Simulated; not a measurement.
The numbers below are computed, except where a source is named.
Species: I3.75+. Configuration: [Kr] 4d10 5s2 5p(up 0.75, down 0.5) (fractional occupations, a model configuration). Code: a radial shooting solver on a logarithmic mesh with Libxc functionals. Model: scalar-relativistic Kohn-Sham, SCAN, spin-polarised, spherical densities, finite nucleus; meta-GGA in the generalised Kohn-Sham scheme; Fermi nuclear charge, rms radius 4.75 fm.

X-ray form factor f0, the Fourier transform of the density (f0(0) = 49.25):

sin(theta)/lambda (1/angstrom),f0 (electrons)
0.05,48.701
0.1,47.166
0.15,44.925
0.2,42.307
0.25,39.588
0.3,36.941
0.4,32.142
0.5,28.100
0.6,24.805
0.8,20.181
1,17.280
1.25,14.555
1.5,12.101
2,8.216

Timing: the run behind this took 0.46 s of wall time on one thread (processor not recorded).
